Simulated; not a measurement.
## A relaxation, step by step

CH$_{9}$ClSi$_{2}$, closed shell, PBE0-D4/def2-TZVP. Settings:

```yaml
hamiltonian: {xc: pbe0, dispersion: d4}
relax: {f_tol: 0.005, max_steps: 200}
```

Start, a step off a saddle point along its unstable mode:

```
13
angstrom
Si -0.9505 0.1489 0.5241
C 0.2511 1.5989 -0.0057
H -1.8042 -0.4199 -0.5528
H -0.5556 -0.6155 1.7456
Cl -2.3914 1.4289 1.4181
H 0.5343 0.0688 -0.2860
Si 0.7402 -1.6606 -0.5385
H 1.2234 1.6174 -0.5303
H -0.4234 2.1877 -0.6147
H 0.4257 2.0565 0.9664
H -0.0536 -2.8869 -0.2149
H 0.9346 -1.6683 -2.0140
H 2.0694 -1.8559 0.1028
```

```tsv
step	energy less the last (meV)	largest force component (eV/Å)
1	2262.9	2.556
2	1381.0	2.953
3	816.0	1.488
4	386.5	0.795
5	164.4	0.336
6	67.0	0.254
7	20.5	0.162
8	15.3	0.123
9	7.0	0.092
10	5.1	0.075
11	3.1	0.077
12	1.8	0.065
13	1.0	0.045
14	0.7	0.024
15	0.3	0.011
16	0.1	0.021
17	0.0	0.016
18	0.0	0.007
19	0.0	0.003
```

Step 15, positions (Å) and forces (eV/Å):

```csv
atom,x,y,z,Fx,Fy,Fz
Si1,-1.203,0.707,0.715,0.006,-0.001,-0.011
C2,-0.099,2.118,0.227,0.005,-0.009,0.002
H3,-1.673,-0.060,-0.465,0.010,0.001,0.002
H4,-0.534,-0.212,1.669,-0.001,0.003,-0.005
Cl5,-2.882,1.445,1.659,-0.010,0.006,0.008
H6,1.268,-0.769,-0.706,0.002,-0.001,0.000
Si7,1.199,-2.248,-0.836,-0.009,-0.005,0.005
H8,0.802,1.737,-0.261,-0.007,0.009,0.002
H9,-0.611,2.788,-0.466,0.001,-0.004,0.008
H10,0.201,2.692,1.106,-0.003,-0.002,-0.008
H11,-0.054,-2.737,-0.209,0.003,0.002,0.001
H12,1.213,-2.610,-2.276,0.003,0.001,-0.003
H13,2.372,-2.851,-0.156,0.000,0.002,-0.002
```

Last step (19):

```
13
angstrom
Si -1.1874 0.7046 0.6995
C -0.1059 2.1399 0.2327
H -1.6391 -0.0544 -0.4921
H -0.5061 -0.2144 1.6434
Cl -2.8800 1.4036 1.6501
H 1.2847 -0.7827 -0.7049
Si 1.1915 -2.2611 -0.8279
H 0.7954 1.7839 -0.2734
H -0.6354 2.8174 -0.4402
H 0.1945 2.7001 1.1205
H -0.0621 -2.7286 -0.1867
H 1.1885 -2.6293 -2.2658
H 2.3614 -2.8789 -0.1552
```

The run took about 29 s on 8 CPU threads of an Intel Xeon Platinum 8488C (shared host).
